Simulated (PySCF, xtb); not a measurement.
C2H5FO2Si, SMILES [SiH3]C1(F)OCO1.

GFN2-xTB (xtb 6.7.1) at its own geometry gives an orbital gap of 5.18 eV and a dipole moment of 2.47 D.

Geometry optimised at PBE0-D3(BJ)/def2-SVP. The structure was generated by enumeration, and PubChem lists no compound with its InChIKey, so it may never have been made.

What does PBE/def2-TZVP in PySCF give? (An estimate is asked for; the answer gives what the named calculation found.)

gap 5.96 eV (levels -6.53 and -0.58 eV), dipole 1.66 D.
